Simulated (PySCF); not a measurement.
## `CSN1BC=CC=C1`, C₅H₈BNS

Molfile (atoms numbered from 1):
```
C5H8BNS
     RDKit          3D

 16 16  0  0  0  0  0  0  0  0999 V2000
   -2.7834   -0.3983   -0.1482 C   0  0  0  0  0  0  0  0  0  0  0  0
   -1.7017    0.2129   -1.4729 S   0  0  0  0  0  0  0  0  0  0  0  0
   -0.1780    0.1222   -0.6513 N   0  0  0  0  0  0  0  0  0  0  0  0
    0.5148   -1.1100   -0.4883 B   0  0  0  0  0  0  0  0  0  0  0  0
    1.8283   -1.0081    0.2562 C   0  0  0  0  0  0  0  0  0  0  0  0
    2.2620    0.2048    0.7001 C   0  0  0  0  0  0  0  0  0  0  0  0
    1.4939    1.3694    0.4758 C   0  0  0  0  0  0  0  0  0  0  0  0
    0.3099    1.2988   -0.1844 C   0  0  0  0  0  0  0  0  0  0  0  0
   -3.7890   -0.4153   -0.5552 H   0  0  0  0  0  0  0  0  0  0  0  0
   -2.4703   -1.3994    0.1321 H   0  0  0  0  0  0  0  0  0  0  0  0
   -2.7339    0.2737    0.7038 H   0  0  0  0  0  0  0  0  0  0  0  0
    0.0340   -2.0859   -0.9194 H   0  0  0  0  0  0  0  0  0  0  0  0
    2.4539   -1.8706    0.4482 H   0  0  0  0  0  0  0  0  0  0  0  0
    3.1991    0.3118    1.2326 H   0  0  0  0  0  0  0  0  0  0  0  0
    1.8464    2.3256    0.8298 H   0  0  0  0  0  0  0  0  0  0  0  0
   -0.2937    2.1773   -0.3704 H   0  0  0  0  0  0  0  0  0  0  0  0
  1  2  1  0
  2  3  1  0
  3  4  1  0
  4  5  1  0
  5  6  2  0
  6  7  1  0
  7  8  2  0
  8  3  1  0
  1  9  1  0
  1 10  1  0
  1 11  1  0
  4 12  1  0
  5 13  1  0
  6 14  1  0
  7 15  1  0
  8 16  1  0
M  END
```

Theory: quadratic response LC-wPBE/def2-SVPD first hyperpolarisability, Taylor convention, gas phase in PySCF. Geometry: GFN2-xTB.

Problem. Give the tensor of the second harmonic β(−2ω;ω,ω) at 694.3 nm in the axes of these coordinates.

Solution. In au, Taylor convention; rows are the first index (the induced dipole):
|  | xx | yy | zz | xy | xz | yz |
| --- | --- | --- | --- | --- | --- | --- |
| x | -24.0 | -53.9 | +19.5 | +35.1 | +2.3 | -6.3 |
| y | +79.9 | +139.9 | +46.1 | -28.5 | +9.9 | +33.2 |
| z | +10.5 | +29.5 | +68.7 | -6.2 | +23.9 | +28.2 |

Norm of βᵢ = ⅓ Σⱼ (βᵢⱼⱼ + βⱼᵢⱼ + βⱼⱼᵢ): 250.8 au, hyper-Rayleigh value 99.8 au.

The PySCF run behind this (16 atoms in its input) took 35 s (wall time) on one thread of AMD EPYC 9R45, with a peak memory of 0.95 GiB. The host was shared, so the time is rough.
